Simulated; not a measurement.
mer-MoCl3(py)3 (C15H15Cl3MoN3). Total charge 0; quartet. Geometry PBE-D4/def2-SVP; atoms count from 1.

```xyz
37

C     1.084   -1.045   -1.529
C     1.924   -2.103   -1.883
C     2.377   -2.982   -0.887
C     1.958   -2.765    0.435
C     1.102   -1.697    0.714
C    -2.426   -1.072   -1.465
C    -3.270   -1.492   -2.496
C    -3.703   -0.556   -3.448
C    -3.269    0.773   -3.327
C    -2.418    1.121   -2.275
C     2.032    1.568    1.611
C     2.925    1.927    2.624
C     2.436    2.146    3.920
C     1.060    1.997    4.151
C     0.225    1.628    3.094
Cl   -1.779   -0.677    1.779
Cl    0.603    2.150   -1.341
Cl   -2.107    2.643    0.787
Mo   -0.667    0.836    0.249
N     0.670   -0.839   -0.250
N    -1.998    0.211   -1.358
N     0.703    1.412    1.841
H     0.742   -0.299   -2.263
H     2.223   -2.225   -2.934
H     3.045   -3.820   -1.136
H     2.280   -3.424    1.254
H     0.705   -1.514    1.723
H    -2.090   -1.754   -0.668
H    -3.590   -2.543   -2.538
H    -4.372   -0.856   -4.269
H    -3.586    1.547   -4.040
H    -2.044    2.145   -2.135
H     2.353    1.426    0.568
H     3.993    2.042    2.386
H     3.115    2.434    4.737
H     0.625    2.165    5.147
H    -0.859    1.491    3.219
```

In the def2 sets Mo takes a core potential; there is no spin–orbit coupling. Single mean-field runs in def2-TZVP are fitted with def2-universal-jkfit.

(1) Estimate the Mulliken populations of the heavy atoms from the PBE0/def2-TZVP orbitals of the program.

(2) Where does the spin sit?

(3) And the Mayer bond orders between heavy atoms (over 0.3)?

Results:

(1) 
```tsv
atom	charge (e)	spin (α − β)	d electrons
C1	-0.02	0.05	–
C2	-0.09	-0.03	–
C3	-0.13	0.06	–
C4	-0.09	-0.03	–
C5	-0.02	0.05	–
C6	-0.01	0.04	–
C7	-0.09	-0.03	–
C8	-0.12	0.05	–
C9	-0.09	-0.03	–
C10	0.01	0.05	–
C11	-0.01	0.04	–
C12	-0.09	-0.03	–
C13	-0.12	0.05	–
C14	-0.09	-0.03	–
C15	0.01	0.05	–
Cl16	-0.46	0.03	–
Cl17	-0.46	0.03	–
Cl18	-0.45	0.06	–
Mo19	0.43	2.87	4.29
N20	-0.20	-0.07	–
N21	-0.14	-0.08	–
N22	-0.14	-0.08	–
```
Mulliken values depend strongly on the basis.

(2) Summed by element: C 0.25, Cl 0.12, Mo 2.87, N -0.23, H -0.01, of 3 unpaired in all. Largest on single atoms: Mo19 2.87, N21 -0.08, N22 -0.08.

(3) Cl16–Mo19 0.95 (2.42 Å); Cl17–Mo19 0.95 (2.42 Å); Cl18–Mo19 0.97 (2.37 Å); Mo19–N20 0.41 (2.20 Å); Mo19–N21 0.47 (2.18 Å); Mo19–N22 0.47 (2.18 Å); C1–C2 1.44 (1.40 Å); C1–N20 1.33 (1.36 Å); C2–C3 1.42 (1.40 Å); C3–C4 1.42 (1.40 Å); C4–C5 1.44 (1.40 Å); C5–N20 1.33 (1.36 Å); C6–C7 1.44 (1.40 Å); C6–N21 1.33 (1.36 Å); C7–C8 1.43 (1.40 Å); C8–C9 1.43 (1.40 Å); C9–C10 1.44 (1.40 Å); C10–N21 1.33 (1.36 Å); C11–C12 1.44 (1.40 Å); C11–N22 1.33 (1.36 Å); C12–C13 1.43 (1.40 Å); C13–C14 1.43 (1.40 Å); C14–C15 1.44 (1.40 Å); C15–N22 1.33 (1.36 Å).
